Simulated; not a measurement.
Cartesian coordinates (Å):
```xyz
36

Si     1.5330     1.5061     1.6291
Si     1.6424     1.5621    -1.5055
Si     1.5007    -1.6330     1.5582
Si     1.6078    -1.5617    -1.5677
Si    -1.6078     1.5617     1.5677
Si    -1.5007     1.6331    -1.5582
Si    -1.6424    -1.5621     1.5055
Si    -1.5330    -1.5061    -1.6291
O     -2.0679    -1.6527    -0.0801
O     -1.6580     0.0756    -2.0625
O     -1.8148    -0.0045     2.0029
O     -2.0210     1.7594    -0.0110
O      0.0287    -1.9843    -1.7305
O     -0.0864    -2.0465     1.6642
O      0.0864     2.0465    -1.6642
O     -0.0288     1.9842     1.7305
O      2.0210    -1.7594     0.0110
O      1.8148     0.0045    -2.0029
O      1.6581    -0.0756     2.0625
O      2.0679     1.6527     0.0801
O      2.3905     2.4646     2.6409
H      3.3488     2.3626     2.6310
O      2.5655     2.5461    -2.4322
H      3.3957     2.1747    -2.7516
O      2.4200    -2.6451     2.4575
H      2.1081    -2.8328     3.3500
O      2.5704    -2.4490    -2.5477
H      2.5332    -3.4069    -2.4468
O     -2.5704     2.4490     2.5477
H     -2.5331     3.4070     2.4468
O     -2.4200     2.6451    -2.4575
H     -2.1081     2.8328    -3.3500
O     -2.5656    -2.5461     2.4322
H     -3.3957    -2.1748     2.7516
O     -2.3906    -2.4645    -2.6409
H     -3.3488    -2.3625    -2.6310
```
Charge 0, multiplicity 1.

Q: Give the vertical ionisation energy (Delta-SCF), total energy and HOMO at the level the program with PBE0-D3(BJ)/def2-SVPD // B3LYP-D3(BJ)/def2-SVP.

A: 
```json
{
  "vertical ionisation energy (Delta-SCF)": "10.49 eV",
  "total_energy": "-104021.05 eV",
  "HOMO": "-9.19 eV"
}
```
